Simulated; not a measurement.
`C#CBF` + `C#C[SeH]` → `C#C[Se]BF` + `C#C` at 400 K and 1 bar (ligand exchange at a B–C bond).

Gas-phase electronic energies from the program, PBE0-D4/def2-TZVP geometries. CBS: MP2 limit from def2 TZ/QZ plus the TZ coupled-cluster correction, frozen cores. This one scheme is used for every species. For Se outer-core shells are correlated without core-valence functions, which leaves a few kJ/mol of doubt a bond. Scalar relativity is left out up to krypton. One conformer a species, not always the lowest.

| species | CCSD(T)/CBS energy (Eh) | H − E (kJ/mol) | S (J/(mol·K)) |
| --- | --- | --- | --- |
| `C#CBF` | -201.88373 | 111.1 | 300.7 |
| `C#C[SeH]` | -2477.92583 | 88.5 | 296.1 |
| `C#C[Se]BF` | -2602.59174 | 120.0 | 359.3 |
| `C#C` | -77.22717 | 85.5 | 213.8 |

H − E and S are ideal-gas, rigid-rotor, harmonic terms from PBE0-D4/def2-TZVP, for one conformer and one mirror image of each species. 1 Eh = 2625.50 kJ/mol, R = 8.31446 J/(mol·K).

Q: By hand: ΔE, ΔH, ΔS and ΔG.

A: ΔE = (-2602.59174) + (-77.22717) − (-201.88373) − (-2477.92583) = -0.00935 Eh = -24.5 kJ/mol. Δ(H − E) = 120.0 + 85.5 − 111.1 − 88.5 = 5.9, so ΔH = -18.6 kJ/mol. ΔS = 359.3 + 213.8 − 300.7 − 296.1 = -23.7 J/(mol·K). ΔG = -18.6 − 400 × (-23.7)/1000 = -9.1 kJ/mol.

Q: By hand: the equilibrium constant, and the temperature at which ΔG would vanish if ΔH and ΔS stayed fixed.

A: log₁₀ K = −ΔG/(RT ln 10) = 1.2. ΔG = 0 at ΔH/ΔS = 785 K.

TΔS isn't small against ΔH here. A doubt of 5 kJ/mol in ΔE shifts log₁₀ K by 0.7 here. Other conformers and mirror images would add mixing entropy, several J/(mol·K) or more a flexible species. These are equilibria of isolated gas molecules and say nothing of rates. Largest T1 diagnostic: 0.015 (customary marks: 0.02 for closed shells, 0.045 for open ones).

Wall-clock times of runs on species here (4 to 7 atoms): PBE0-D4/def2-TZVP relaxation (4 runs), 2.4 to 41 s each; PBE0-D4/def2-TZVP vibrational analysis (4 runs), 6 s to 2.8 min each. They ran on 2 threads of AMD EPYC 7B13 or Intel Xeon Platinum 8259CL (where recorded). Some hosts were shared with other jobs. The program was a development build.
